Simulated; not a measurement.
Two isomers of C2H7FSi2: A = `F[C@H]1C[Si@H]1[SiH3]`, B = `FC1[SiH2]C[SiH2]1`.

Gas-phase electronic energies from the program, PBE0-D4/def2-TZVP geometries. CCSD(T)/CBS adds triple-zeta CCSD(T) − MP2 to the extrapolated MP2 energy (def2 sets, frozen cores). Functionals use def2-TZVPP. B3LYP here is the variant with VWN-RPA as its local correlation; programs differ in this.

**Question.** Which isomer does CCSD(T)/CBS put lower? Give the gap. (Estimate.)

**Answer.** Computed: B, by 24.8 kcal/mol.

**Question.** Give E(B) − E(A) in kcal/mol with PBE0-D4, B3LYP, B3LYP-D4, HF/def2-TZVPP, MP2/def2-TZVPP, B2PLYP, PBE-D4. (An estimate is asked.)

**Answer.** The program gave: PBE0-D4 -22.7, B3LYP -21.8, B3LYP-D4 -23.0, HF/def2-TZVPP -25.6, MP2/def2-TZVPP -25.5, B2PLYP -23.5, PBE-D4 -20.6. None reverses the order clearly.

Largest T1 diagnostic: 0.013.

From PBE to PBE0 (25 % exact exchange), in def2-TZVPP and without D4, E(B) − E(A) moves by −2.2 kcal/mol. The D4 term adds −1.2 kcal/mol with B3LYP and −0.5 kcal/mol with PBE0; it sums over pairs of atoms, weighted by their polarisabilities, and B3LYP, whose exchange is more repulsive, gets the larger term.

Wall times of runs on species here (12 atoms): PBE-D4/def2-TZVPP single point (2 runs), 1.6 to 3.1 s each; CCSD(T)/def2-TZVPP single point (2 runs), 48 s to 3.5 min each. They ran on 4 threads of Arm Neoverse V1 or Intel Xeon 6975P-C. The hosts were shared, so the times are rough. The program was a development build.
